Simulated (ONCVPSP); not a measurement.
**Pseudopotentials across the periodic table**

Generated with ld1.x 7.5 (TM, RRKJ, ultrasoft, PAW), atompaw 4.2 or ONCVPSP 4.0.1. The cutoff is in Ry: for ld1.x and atompaw files where the sum of valence levels is converged to 10 mRy in a Bessel basis, for ONCV files where the hardest occupied wave has 1 mHa per electron of residual kinetic energy. The error is the largest all-electron minus pseudo excitation energy over each file’s own four to seven test configurations (ionisations up to +4, promotions, holes and added fractions of an electron), all of which were solved. The labels leave out finer settings (local radius, basis sizes, second energies), which also bear on the numbers. Spin-polarised tests are not counted. The rows are a selection from randomly drawn settings: files with unsolved tests, undetermined cutoffs or missed reference levels are left out.

A true bound ghost makes a file unfit for plane-wave use even where its test errors are small: the radial tests pick states by their node count and pass the ghost by.

| element | potential | cutoff (Ry) | largest error (meV) | bound ghosts |
| --- | --- | --- | --- | --- |
| Co | ONCV, PBE, scalar-relativistic, rc 1.70/1.65/1.00 (spd), local smoothed, core correction no, reference 3d7 4s2, qcut 3/5/19, projectors 2/2/1 | 223 | +193 | s, p |
| In | ONCV, PBE, scalar-relativistic, rc 2.20/2.10/1.80 (spd), local smoothed, core correction no, reference 4d10 5s2 5p0.75, qcut 3/1.9/9.8, projectors 3/2/2 | 64 | +9.3 | none |
| Ta | ONCV, PBE, scalar-relativistic, rc 2.55/1.30/2.70/2.65 (spdf), local smoothed, core correction yes, reference 5p6 5d3 6s0.5, qcut 2.5/7.5/5.4/4.1, projectors 1/2/1/2 | 57 | +183 | s |
| Ir | ONCV, PBE, fully relativistic, rc 1.84/1.94/1.50 (spd), local smoothed, core correction yes, reference 5s2 5p6 5d7 6s1, qcut 7/7.7/5.4, projectors 2/2/2 | 53 | -25 | none |
| Ir | ONCV, PBE, fully relativistic, rc 1.60/1.35/2.25 (spd), local smoothed, core correction no, reference 5s2 5p6 5d7 6s2, qcut 9.8/11.3/7.3, projectors 2/2/1 | 84 | +5.5 | s |
| Th | ONCV, LDA (Perdew-Wang 92), scalar-relativistic, rc 1.80/2.30/4.00/3.25 (spdf), local smoothed, core correction yes, reference 6s2 6p6 6d1, qcut 3.6/6.2/3.5/3.2, projectors 2/3/2/2 | 98 | -90 | none |

(1) Fill in the row for Mg: ONCV, PBE, scalar-relativistic, rc 0.40/0.60/0.40 (spd), local d, core correction no, reference 2s2 2p6 3s2, qcut 27.4/15.2/25.8, projectors 2/2/0.

(2) Fill in the row for Tl: ONCV, LDA (Perdew-Wang 92), scalar-relativistic, rc 2.05/2.45 (sp), local smoothed, core correction yes, reference 6s2 6p1, qcut 2.8/3.5, projectors 1/2.

## Answers

(1) cutoff 616 Ry, largest error +1.5 meV, bound ghosts: s.

(2) cutoff 22 Ry, largest error -699 meV, bound ghosts: none.

Cost: 8 timed runs behind this needed 2 to 9.8 s of wall time each (median 5.6 s), on one thread (processor not recorded).
